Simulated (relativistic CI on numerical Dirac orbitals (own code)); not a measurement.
**Sensitivity of the levels of Fr LXVI to α and to the nuclear radius**

Calculated at this level of theory: Dirac-Coulomb-Breit CI, orbitals from a KLI potential per configuration, derivatives by finite differences, unscaled Slater integrals, QED left out (own radial code, finite nucleus).

Configurations in the expansion (outside the closed core [Ne] 3s2): 3p6 3d4, 3p5 3d5, 3p4 3d6, 3p6 3d3 4p, 3p6 3d2 4s2, 3p6 3d2 4s 4p. Levels of other configurations are missing.

With x = (α/α₀)² − 1 an excitation energy changes as ω = ω₀ + qx; K = 2q/ω₀ is the relative enhancement. Terms are leading LS components, so labels can repeat. The field-shift factor is F = δν/δ⟨r²⟩ for the transition from the lowest level.

Lowest level 3p6 3d4 3P_0.

| Level | ω₀ (cm⁻¹) | q (cm⁻¹) | F (GHz/fm²) |
| --- | --- | --- | --- |
| 3p6 3d4 5D_1 | 1170772 | 1.291e+06 | 64.9 |
| 3p6 3d4 3F_4 | 1284429 | 1.266e+06 | 65.9 |
| 3p6 3d4 5D_2 | 1331972 | 1.296e+06 | 67.1 |
| 3p6 3d4 3F_3 | 1363288 | 1.291e+06 | 67.4 |
| 3p6 3d4 5D_2 | 2423520 | 2.567e+06 | 130 |
| 3p6 3d4 5D_0 | 2429662 | 2.585e+06 | 131 |
| 3p6 3d4 3H_4 | 2452755 | 2.564e+06 | 131 |
| 3p6 3d4 5D_3 | 2478421 | 2.576e+06 | 131 |
| 3p6 3d4 3H_5 | 2503747 | 2.546e+06 | 131 |
| 3p6 3d4 1I_6 | 2527790 | 2.531e+06 | 131 |
| 3p6 3d4 3D_1 | 2573926 | 2.587e+06 | 133 |
| 3p6 3d4 3F_3 | 2591274 | 2.558e+06 | 132 |
| 3p6 3d4 3G_4 | 2598450 | 2.557e+06 | 133 |

At this charge energies of transitions that change n are usually good to better than 1 %, and those within a shell (Δn = 0) to a few per cent.

Question: Which transition from the lowest level has the largest |K|?

Answer: 3p6 3d4 5D_1 at 1170772 cm⁻¹, K = 2.2.
